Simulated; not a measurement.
Input (PBE0/def2-TZVPD):

Input:
```yaml
crystal:
  periodic: [false, false, false]
  atoms:
    - {symbol: Zr, position_ang: [-0.11279626, -0.20715239, -0.17930792]}
    - {symbol: O, position_ang: [1.39872802, 0.73811048, -0.50865874]}
    - {symbol: O, position_ang: [-0.83474674, 0.29765149, 1.40519833]}
basis:
  gaussian:
    orbitals: def2-TZVPD
hamiltonian:
  xc: {name: PBE0}
total_charge: -1
magnetization: {spin_polarized: true, initial_magnetization: 1}
output: {forces: true}
```

End of the output:

```
767 factors; their error is unknown
mean field: 0.47 GiB planned
mean field evaluation 1: about -5370.3854 eV, gradient 3.0e1 eV
mean field evaluation 2: about -5249.4488 eV, gradient 1.7e2 eV
mean field evaluation 4: about -5374.1805 eV, gradient 2.8e0 eV
mean field evaluation 8: about -5374.2258 eV, gradient 1.4e-1 eV
mean field evaluation 16: about -5374.2618 eV, gradient 4.6e-4 eV
mean field -5374.26184803 eV, -197.5004801096 hartree, gradient 3.3e-5 eV, S^2 0.753524; 0 other end points of the search recorded, 0 dependent functions left out
the calculation of the forces begins
reference -5374.26187901 eV, -197.5004812480 hartree; 15, 14 occupied and 105, 106 virtual orbitals, 767 factors
Total energy: -5374.26187901 eV, -197.5004812480 hartree
Atom 0 at    -0.112796    -0.207152    -0.179308 Å, force     0.230506     0.423329     0.366427 eV/Å
Atom 1 at     1.398728     0.738110    -0.508659 Å, force    -0.445868    -0.276865     0.100089 eV/Å
Atom 2 at    -0.834747     0.297651     1.405198 Å, force     0.215362    -0.146465    -0.466517 eV/Å
Dipole moment:    -0.222767    -0.409115    -0.354124 e Å
```
